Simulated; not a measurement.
Stepwise reaction of `C[SiH2][SiH](C)F` with ammonia, as a gas-phase model of exchange steps in deposition or etching. ΔE in kJ/mol.

Computed with an electronic-structure code on PBE0-D4/def2-TZVP structures; ΔE is electronic, products minus reactants. CBS: MP2 limit from def2 TZ/QZ plus the TZ coupled-cluster correction, frozen cores. This one scheme is used for every species. DFT in def2-TZVPP. B3LYP here is the variant with VWN-RPA as its local correlation; programs differ in this. One conformer a species, not always the lowest.

| step | reaction | PBE-D4 | B3LYP-D4 | ωB97M-V | CCSD(T)/CBS |
| --- | --- | --- | --- | --- | --- |
| 1 | `C[SiH2][SiH](C)F` + NH₃ → `C[SiH](F)[SiH2]N` + CH₄ | -38.3 | -47.2 | -44.1 | -43.5 |

Q: Give the row of step 2, `C[SiH](F)[SiH2]N` + NH₃ → `N[SiH2][SiH](N)F` + CH₄. (Estimate.)

A: Computed: 
```json
{"step": "2", "reaction": "`C[SiH](F)[SiH2]N` + NH₃ → `N[SiH2][SiH](N)F` + CH₄", "PBE-D4": "-68.1", "B3LYP-D4": "-75.1", "ωB97M-V": "-73.5", "CCSD(T)/CBS": "-71.2"}
```

Q: By hand: ΔE of the 2 steps together at CCSD(T)/CBS.

A: (-43.5) + (-71.2) = -114.7 kJ/mol, or -57.4 kJ/mol a step.

In ΔE each step is lower than the one before. All are downhill at CCSD(T)/CBS. PBE-D4 differs from CCSD(T)/CBS by 3.1 to 5.2 kJ/mol a step. Only this route is followed, and other bonds may react first. Isolated molecules leave out the surface, adducts and barriers. Largest T1 diagnostic: 0.011.

Wall times of runs on species here (4 to 14 atoms): PBE-D4/def2-TZVPP single point (5 runs), 0.3 to 3.3 s each; B97M-V/def2-TZVPP single point (4 runs), 1 to 11 s each; PBE0-D4/def2-TZVP relaxation (5 runs), 0.85 to 53 s each; CCSD(T)/def2-TZVPP single point (5 runs), 0.55 s to 4.4 min each. They ran on 2 to 4 threads of various AMD EPYC and Arm Neoverse processors (where recorded). Some hosts were shared, and the program was a development build.
